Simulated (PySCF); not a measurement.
**Atomic charges by several schemes**

Species: B(IMe)H3, C₅H₁₁BN₂.
Cartesian coordinates in Å at the PBE0-D3(BJ)/def2-SVP level; atoms count from 1:
```
atom  x, y, z in Å
B1    -0.0263   -0.0442   -1.9207
C2    -0.0112    0.0143   -0.3356
N3    -0.1211    1.0825    0.4865
C4    -0.2735    2.4463    0.0287
C5    -0.0585    0.6932    1.8087
C6     0.0939   -0.6568    1.8100
N7     0.1189   -1.0496    0.4899
C8     0.2654   -2.4021    0.0067
H9    -1.1798    2.5448   -0.5825
H10   -0.3454    3.1051    0.9030
H11    0.5873    2.7420   -0.5845
H12   -0.1296    1.4005    2.6299
H13    0.1846   -1.3608    2.6322
H14    1.1627   -2.4794   -0.6224
H15    0.3468   -3.0839    0.8619
H16   -0.6014   -2.6745   -0.6109
H17    1.0400   -0.5582   -2.2750
H18   -0.1685    1.0757   -2.3954
H19   -0.9469   -0.8014   -2.2460
```

Density: PBE0/pcSseg-1 (PySCF); schemes: Mulliken, IAO, Hirshfeld and ESP-fitted. The structure is a single PBE0-D3(BJ)/def2-SVP conformer in the gas phase; no vibrational or solvent corrections.

**Question.** What partial charge does each atom carry?

**Answer.** In e:

| atom | environment | Mulliken | IAO | Hirshfeld | ESP-fitted |
| --- | --- | --- | --- | --- | --- |
| B1 | boron bonded to C and 3 H | -0.105 | -0.545 | -0.166 | -0.278 |
| C2 | carbon bonded to B and 2 N | +0.388 | +0.176 | +0.083 | +0.061 |
| N3 | nitrogen bonded to 3 C | -0.620 | -0.047 | +0.011 | +0.265 |
| C4 | carbon bonded to N and 3 H | -0.046 | -0.302 | -0.041 | -0.420 |
| C5 | carbon bonded to C, N and H | +0.079 | -0.120 | -0.030 | -0.344 |
| C6 | carbon bonded to C, N and H | +0.092 | -0.117 | -0.028 | -0.298 |
| N7 | nitrogen bonded to 3 C | -0.614 | -0.044 | +0.013 | +0.231 |
| C8 | carbon bonded to N and 3 H | -0.037 | -0.303 | -0.041 | -0.407 |
| H9 | hydrogen on C4 | +0.157 | +0.174 | +0.063 | +0.173 |
| H10 | hydrogen on C4 | +0.117 | +0.151 | +0.056 | +0.147 |
| H11 | hydrogen on C4 | +0.157 | +0.173 | +0.062 | +0.173 |
| H12 | hydrogen on C5 | +0.122 | +0.172 | +0.069 | +0.245 |
| H13 | hydrogen on C6 | +0.122 | +0.173 | +0.070 | +0.236 |
| H14 | hydrogen on C8 | +0.155 | +0.174 | +0.061 | +0.171 |
| H15 | hydrogen on C8 | +0.120 | +0.151 | +0.057 | +0.148 |
| H16 | hydrogen on C8 | +0.155 | +0.174 | +0.061 | +0.171 |
| H17 | hydrogen on B1 | -0.073 | -0.009 | -0.100 | -0.090 |
| H18 | hydrogen on B1 | -0.094 | -0.021 | -0.102 | -0.092 |
| H19 | hydrogen on B1 | -0.074 | -0.010 | -0.100 | -0.089 |

Mean size of the charges over all atoms: ESP-fitted 0.213 e, Mulliken 0.175 e, IAO 0.160 e, Hirshfeld 0.064 e. Each set sums to the total charge, 0, to within 0.001 e. The ESP scheme fits charges at the nuclei, held to the total charge, to the electrostatic potential on points at 1.4 to 2.0 times the van der Waals radii. The Mulliken scheme gives each basis function's population to the atom it is centred on and halves the overlap population of two atoms between them.

Lowest charge. The schemes don't all agree: Mulliken N3 (-0.620); IAO B1 (-0.545); Hirshfeld B1 (-0.166); ESP-fitted C4 (-0.420).

Highest charge. The schemes don't all agree: Mulliken C2 (+0.388); IAO C2 (+0.176); Hirshfeld C2 (+0.083); ESP-fitted N3 (+0.265).

**Question.** Sum the charges by element, for elements with more than one atom.

**Answer.** 
| element | atoms | Mulliken | IAO | Hirshfeld | ESP-fitted |
| --- | --- | --- | --- | --- | --- |
| C | 5 | +0.476 | -0.666 | -0.056 | -1.409 |
| N | 2 | -1.234 | -0.091 | +0.024 | +0.497 |
| H | 11 | +0.864 | +1.302 | +0.198 | +1.191 |

**Question.** How closely do the schemes follow one another over all atoms?

**Answer.** Correlation coefficient and root-mean-square difference: IAO with Hirshfeld 0.80, 0.149 e; IAO with ESP-fitted 0.79, 0.144 e; Hirshfeld with ESP-fitted 0.70, 0.192 e; Mulliken with IAO 0.41, 0.244 e; Mulliken with Hirshfeld 0.38, 0.225 e; Mulliken with ESP-fitted -0.05, 0.346 e.

The run behind these numbers computed NMR shieldings as well. On an AMD EPYC with one thread, no GPU, shared host, this took 83 s (with the writing of density and orbital grids) and 1.1 GiB of memory at its peak.
